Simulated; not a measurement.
`CCB(C)O` → `CBO` + `C=C` at 400 K and 1 bar (β-hydride elimination).

Computed with an electronic-structure code on PBE0-D4/def2-TZVP structures; ΔE is electronic, products minus reactants. CBS: MP2 limit from def2 TZ/QZ plus the TZ coupled-cluster correction, frozen cores. This one scheme is used for every species. One conformer a species, not always the lowest.

| species | CCSD(T)/CBS energy (Eh) | H − E (kJ/mol) | S (J/(mol·K)) |
| --- | --- | --- | --- |
| `CCB(C)O` | -219.62144 | 352.5 | 380.7 |
| `CBO` | -141.08489 | 189.7 | 293.8 |
| `C=C` | -78.48111 | 149.4 | 232.7 |

H − E and S are ideal-gas, rigid-rotor, harmonic terms from PBE0-D4/def2-TZVP, for one conformer and one mirror image of each species. 1 Eh = 2625.50 kJ/mol, R = 8.31446 J/(mol·K).

By hand: ΔE, ΔH, ΔS and ΔG.

ΔE = (-141.08489) + (-78.48111) − (-219.62144) = 0.05544 Eh = 145.6 kJ/mol. Δ(H − E) = 189.7 + 149.4 − 352.5 = -13.4, so ΔH = 132.2 kJ/mol. ΔS = 293.8 + 232.7 − 380.7 = 145.8 J/(mol·K). ΔG = 132.2 − 400 × (145.8)/1000 = 73.9 kJ/mol.

By hand: the equilibrium constant, and the temperature at which ΔG would vanish if ΔH and ΔS stayed fixed.

log₁₀ K = −ΔG/(RT ln 10) = -9.7. ΔG = 0 at ΔH/ΔS = 907 K.

The number of gas molecules changes by +1, which sets the sign of ΔS. A doubt of 5 kJ/mol in ΔE shifts log₁₀ K by 0.7 here. Other conformers and mirror images would add mixing entropy, several J/(mol·K) or more a flexible species. Modes under 60 cm⁻¹, often nearly free rotors, make the harmonic entropy too high. These are equilibria of isolated gas molecules and say nothing of rates. Largest T1 diagnostic: 0.012 (customary marks: 0.02 for closed shells, 0.045 for open ones).

Wall times of runs on species here (6 to 14 atoms): PBE0-D4/def2-TZVP relaxation (3 runs), 2.9 to 35 s each; PBE0-D4/def2-TZVP vibrational analysis (3 runs), 12 s to 3.1 min each. They ran on 2 to 4 threads of AMD EPYC 7R13 or Arm Neoverse V2 (where recorded). Some hosts were shared, and the program was a development build.
